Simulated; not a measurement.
The iodine ion I4+, configuration [Kr] 4d10 5s2 5p1.

Method: Dirac Kohn-Sham, relativistic LDA (MacDonald-Vosko exchange, VWN5 correlation), spin-unpolarised, spherical densities, finite nucleus; open shells fill j = l - 1/2 first; Fermi nuclear charge, rms radius 4.75 fm; computed with a radial shooting solver on a logarithmic mesh with Libxc functionals.

Energy parts (eV):
total: -193177.957
kinetic: 204154.714
electron-nucleus: -467189.460
Hartree: 74317.623
exchange-correlation: -4460.834

Orbitals (lengths in bohr, moments of r in powers of bohr):
1s1/2: occ. 2; eigenvalue (eV) -32809.48; <r^4> 2.680e-06; <r^2> 0.001012; <r> 0.02733
2s1/2: occ. 2; eigenvalue (eV) -5113.224; <r^4> 0.0004545; <r^2> 0.01623; <r> 0.1171
2p1/2: occ. 2; eigenvalue (eV) -4807.107; <r^4> 0.0002893; <r^2> 0.01198; <r> 0.09869
2p3/2: occ. 4; eigenvalue (eV) -4511.241; <r^4> 0.0003468; <r^2> 0.01327; <r> 0.1044
3s1/2: occ. 2; eigenvalue (eV) -1068.349; <r^4> 0.01959; <r^2> 0.1134; <r> 0.3148
3p1/2: occ. 2; eigenvalue (eV) -940.5813; <r^4> 0.01861; <r^2> 0.1079; <r> 0.3047
3p3/2: occ. 4; eigenvalue (eV) -884.8712; <r^4> 0.02141; <r^2> 0.1160; <r> 0.3163
3d3/2: occ. 4; eigenvalue (eV) -657.7316; <r^4> 0.01738; <r^2> 0.09745; <r> 0.2868
3d5/2: occ. 6; eigenvalue (eV) -645.9553; <r^4> 0.01816; <r^2> 0.09980; <r> 0.2904
4s1/2: occ. 2; eigenvalue (eV) -224.4082; <r^4> 0.5662; <r^2> 0.6199; <r> 0.7405
4p1/2: occ. 2; eigenvalue (eV) -179.5865; <r^4> 0.7033; <r^2> 0.6799; <r> 0.7722
4p3/2: occ. 4; eigenvalue (eV) -168.5828; <r^4> 0.8116; <r^2> 0.7303; <r> 0.8004
4d3/2: occ. 4; eigenvalue (eV) -96.0114; <r^4> 1.553; <r^2> 0.9604; <r> 0.9070
4d5/2: occ. 6; eigenvalue (eV) -94.2652; <r^4> 1.629; <r^2> 0.9835; <r> 0.9179
5s1/2: occ. 2; eigenvalue (eV) -57.7465; <r^4> 18.14; <r^2> 3.558; <r> 1.784
5p1/2: occ. 1; eigenvalue (eV) -46.0801; <r^4> 28.23; <r^2> 4.411; <r> 1.984
5p3/2: occ. 0; eigenvalue (eV) -44.4360; <r^4> 31.75; <r^2> 4.687; <r> 2.046

The highest occupied level is 5p1/2 at -46.080 eV. Summed over all electrons, <r^2> = 28.80 bohr^2, which gives a Langevin (diamagnetic) susceptibility term of -22.8 x 10^-6 cm^3/mol. The electron density at the nucleus is 2.461e+05 e/bohr^3. The density falls to 0.001 e/bohr^3 at r = 3.36 bohr.

The calculation behind this took 0.13 s of wall time on one thread (processor not recorded).
